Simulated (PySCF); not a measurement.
## Computed spin Hamiltonian

Compound: C6H7OS (doublet state).
Structure used (GFN2-xTB), in Å, numbered top down from 1:
```xyz
15
C6H7OS angstrom
C      2.6314   -0.3251    0.8563
C      1.9470   -0.3781   -0.1291
C      1.1733   -0.5336   -1.3408
O      1.5649   -1.2652   -2.2542
C     -0.0590    0.1771   -1.3877
C     -0.5941    1.0047   -0.2959
C     -1.7629    0.3079    0.4379
S     -1.1972   -1.0400    1.5171
H      3.2183   -0.2559    1.7251
H     -0.6725    0.0243   -2.2652
H      0.1850    1.2439    0.4305
H     -1.0027    1.9325   -0.7093
H     -2.2591    1.0107    1.1057
H     -2.4850   -0.0903   -0.2736
H     -0.6917   -1.8047    0.5500
```

The hyperfine couplings belong to this conformer and change with its torsions.

The species is `C#CC(=O)[CH]CCS` [radical].

Method: UKS B3LYP, pcH-1 on C H O S, non-relativistic, mean-field spin-orbit, GIAO (PySCF 2.14.0). Isolated species at its GFN2-xTB geometry (one conformer only). Couplings are sensitive to structure, and on GFN2-xTB geometries they can be far from those on DFT ones. The SCF solution wasn't tested for stability.

- g1, g2, g3: 2.00206, 2.00619, 2.00849
- g_iso: 2.00558
- Form of g: rhombic: the two nearest values differ by 36 % of g3 − g1
- ⟨S²⟩: 0.7660 (exact 0.7500)
- α and β electrons: 34, 33
- HOMO–LUMO gap, α and β orbitals: 5.27, 2.81 eV
- Total energy: -706.16462 Eh
- Basis functions: 280

Isotropic coupling and dipolar principal values T1 to T3, in MHz:

| atom | isotope | a_iso | of which spin–orbit | T1 | T2 | T3 | Mulliken spin population |
| --- | --- | --- | --- | --- | --- | --- | --- |
| C1 | 13C | -0.9 | 0.0 | -1.6 | 0.7 | 1.0 | 0.00 |
| C2 | 13C | -1.8 | 0.0 | -0.8 | 0.2 | 0.6 | 0.01 |
| C3 | 13C | -41.2 | 0.1 | -14.0 | 3.8 | 10.2 | -0.12 |
| O4 | 17O | -22.2 | -0.7 | -103.4 | 51.4 | 52.1 | 0.33 |
| C5 | 13C | 63.5 | -0.2 | -60.6 | -60.5 | 121.1 | 0.79 |
| C6 | 13C | -24.9 | 0.0 | -2.4 | 0.9 | 1.5 | -0.06 |
| C7 | 13C | 68.5 | 0.0 | -5.0 | -4.6 | 9.6 | 0.04 |
| S8 | 33S | 0.0 | 0.0 | -1.7 | -1.1 | 2.8 | 0.01 |
| H9 | 1H | 0.0 | 0.0 | -0.9 | -0.5 | 1.4 | 0.00 |
| H10 | 1H | -47.6 | 0.0 | -26.6 | -2.4 | 29.0 | -0.03 |
| H11 | 1H | 7.0 | 0.0 | -3.6 | -3.3 | 7.0 | 0.00 |
| H12 | 1H | 69.0 | 0.0 | -4.3 | -3.1 | 7.4 | 0.03 |
| H13 | 1H | 5.5 | 0.0 | -3.0 | -1.7 | 4.6 | 0.00 |
| H14 | 1H | -3.2 | 0.0 | -4.3 | -1.6 | 5.9 | 0.00 |
| H15 | 1H | -1.5 | 0.0 | -3.8 | -2.4 | 6.2 | 0.00 |

The Mulliken spin populations are largest on C5 (+0.79), O4 (+0.33) and C3 (-0.12). The angles at C5 add up to 359.8°, so it is planar; its axial dipolar tensor and the negative coupling of its proton fit spin in a p orbital normal to that plane.

Axes: g3 points within 7° of the C5–C6 bond.

Under fast tumbling the dipolar parts average out, and these isotropic splittings remain: 1 × 1H (H10, I = 1/2, 2 lines) with 1.70 mT, 2 × 1H (H11/H12, I = 1/2, 3 lines) with 1.35 mT, 1 × 1H (H15, I = 1/2, 2 lines) with 0.06 mT and 2 × 1H (H13/H14, I = 1/2, 3 lines) with 0.04 mT.

Class means assume fast exchange of nuclei equivalent by connectivity; if that motion is slow, each nucleus keeps its own coupling. The 1H value of +38.0 MHz is a mean of couplings from 7.0 to 69.0 MHz in this one geometry, not an average over conformers. The 1H value of +1.1 MHz is a mean of couplings from -3.2 to 5.5 MHz in this one geometry, not an average over conformers.

The 17O coupling of O4 (-22.2 MHz) shows only in satellite lines or after enrichment, since that isotope makes up about 0.038 % of natural oxygen.

The 13C coupling of C7 (68.5 MHz) shows only in satellite lines or after enrichment, since that isotope makes up about 1.07 % of natural carbon.

The PySCF run behind this (15 atoms in its input) took 95 s of wall time on one thread of Arm Neoverse V1, with a peak memory of 0.97 GiB. The host was shared, so the time is rough.
